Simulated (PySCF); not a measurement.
An unknown gives this computed stick spectrum. Method: PySCF, TDDFT CAM-B3LYP/def2-SVPD, vertical, gas phase, core orbitals frozen in the response. Geometries: GFN2-xTB, one conformer each.

```
state  E (eV)  λ (nm)       f
   S1    4.62   268.7  0.0053
   S2    4.92   252.2   0.017
   S3    5.20   238.5   0.032
   S4    5.31   233.5   0.168
   S5    5.46   227.2   0.048
   S6    5.78   214.4   0.018
   S7    5.97   207.8   0.035
   S8    6.16   201.4   0.070
```

Orbital energies (eV): HOMO-3 -9.50, HOMO-2 -8.89, HOMO-1 -8.51, HOMO -8.46, LUMO -0.56, LUMO+1 0.28, LUMO+2 0.47.

Question: Which structure fits? All have the formula C7H8NP.
A. `C=Cc1ncpcc1C`
B. `C#CCN1C=PC(C)=C1`
C. `P(/c1cccnc1)=C\C`

Answer: C. Its S1 lies at 4.62 eV; the nearest of the others has S1 at 5.40 eV. S1 is HOMO-1→LUMO (82%). Löwdin shares by element: HOMO carbon 39% or more, phosphorus 30%, nitrogen 9% (atoms not listed hold the other 22%); LUMO carbon 41% or more, phosphorus 38% (atoms not listed hold the other 21%). At the same level the other candidates give, for their lowest levels:
- `C#CCn1cpc(C)c1`: 5.40 eV (f 0.131); 5.54 eV (f 0.020); 5.96 eV (f 0.017); 6.11 eV (f 0.014); 6.21 eV (f 0.035); T1 3.49 eV; HOMO -7.46, LUMO 0.72 eV
- `C=Cc1ncpcc1C`: 3.65 eV (f 0.004); 4.24 eV (f 0.325); 4.43 eV (f 0.000); 4.79 eV (f 0.123); 5.37 eV (f 0.010); T1 2.56 eV; HOMO -7.75, LUMO -1.10 eV

Conformer computed: `[CH3:1]/[CH:2]=[P:3]/[c:4]1[cH:5][cH:6][cH:7][n:8][cH:9]1`: C2–P3–C4–C5 -97°.
Triplets come from the Tamm–Dancoff approximation.

Timing: 3 timed runs behind this (TDDFT CAM-B3LYP/def2-SVPD; inputs of 17 atoms) needed 54 s to 3.6 min of wall time each, on one thread of AMD EPYC 7R43 or Intel Xeon Platinum 8375C (where recorded). Some hosts were shared with other jobs, which can slow a run.
